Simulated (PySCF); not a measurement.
Compound: Cu(CO)(OMe), C2H3CuO2 (singlet state).
Bonds: Cu1–C2, Cu1–O4, C2–O3, O4–C5. Hydrogens: H6, H7, H8 on C5.

Computed by this run: PBE0-D3(BJ)/def2-SVP geometry optimisation, gas phase (PySCF); density fitting, grid level 1; the optimiser is geomeTRIC in internal coordinates, started from a GFN2-xTB structure with every atom displaced at random (about 0.03 Å).

Step 4: E = -50833.1073 eV
```
atom  x, y, z in Å  |  force x, y, z in eV/Å
Cu1     0.1177   -0.3493    1.2587   -0.077  -0.040   0.022
C2     -0.1313   -0.9138    2.9287    0.026   0.066  -0.129
O3     -0.3255   -1.2713    3.9869   -0.010  -0.029   0.050
O4      0.3627    0.2133   -0.3612    0.161   0.018   0.138
C5      0.0899    0.4910   -1.6623   -0.113   0.023  -0.171
H6     -0.9150    0.9466   -1.8182    0.033  -0.005   0.024
H7      0.1177   -0.4098   -2.3168    0.013   0.003   0.028
H8      0.8220    1.2076   -2.0995   -0.033  -0.037   0.038
```

Step 5: E = -50833.1180 eV
```
atom  x, y, z in Å  |  force x, y, z in eV/Å
Cu1     0.1419   -0.2892    1.2496   -0.045  -0.220   0.265
C2     -0.1450   -0.9178    2.9085    0.034   0.277  -0.490
O3     -0.3764   -1.3126    3.9432   -0.031  -0.122   0.236
O4      0.4758    0.2764   -0.3577    0.161   0.082   0.133
C5      0.0954    0.4854   -1.6453   -0.122   0.138  -0.287
H6     -0.9248    0.9245   -1.7501    0.058  -0.036   0.034
H7      0.0906   -0.4432   -2.2585    0.002  -0.032   0.012
H8      0.7807    1.1907   -2.1735   -0.057  -0.088   0.097
```

Step 6: E = -50833.1266 eV
```
atom  x, y, z in Å  |  force x, y, z in eV/Å
Cu1     0.1839   -0.2187    1.2235    0.008  -0.356   0.470
C2     -0.1661   -0.9130    2.8563    0.015   0.393  -0.608
O3     -0.4472   -1.3531    3.8587   -0.033  -0.168   0.292
O4      0.6284    0.3597   -0.3592    0.102   0.139   0.029
C5      0.1018    0.4764   -1.6119   -0.094   0.186  -0.321
H6     -0.9337    0.8903   -1.6373    0.060  -0.044   0.026
H7      0.0603   -0.4877   -2.1640   -0.010  -0.055  -0.002
H8      0.7108    1.1605   -2.2498   -0.049  -0.094   0.114
```

**Question.** Estimate the geometry and energy of step 7. (The exact step hangs on the optimiser's Hessian estimate; all steps are aligned on step 6, rigid shifts and turns removed.)

**Answer.** E = -50833.1341 eV, largest force 0.458 eV/Å
```
atom  x, y, z in Å  |  force x, y, z in eV/Å
Cu1     0.1938   -0.2295    1.2244    0.008  -0.253   0.312
C2     -0.1691   -0.9083    2.8512   -0.004   0.254  -0.382
O3     -0.4515   -1.3474    3.8551   -0.012  -0.096   0.165
O4      0.6332    0.3591   -0.3583    0.041   0.121  -0.053
C5      0.1004    0.4774   -1.6131   -0.035   0.093  -0.122
H6     -0.9355    0.8866   -1.6310    0.031  -0.028   0.018
H7      0.0610   -0.4871   -2.1650   -0.009  -0.037  -0.002
H8      0.7060    1.1636   -2.2470   -0.019  -0.052   0.064
```

The energy changes by -0.0075 eV. The first-order estimate −F·Δx gives -0.0090 eV and the mean of the old and new forces, exact on a quadratic surface, -0.0074 eV. The step makes an angle of 68° with the force vector and moves no atom by more than 0.015 Å.

What follows is the cost of the whole optimisation. On one thread of an Intel Xeon at 2.50 GHz, no GPU, shared host, this took 3.4 min wall, 2.3 min CPU and 0.41 GiB of memory at its peak.
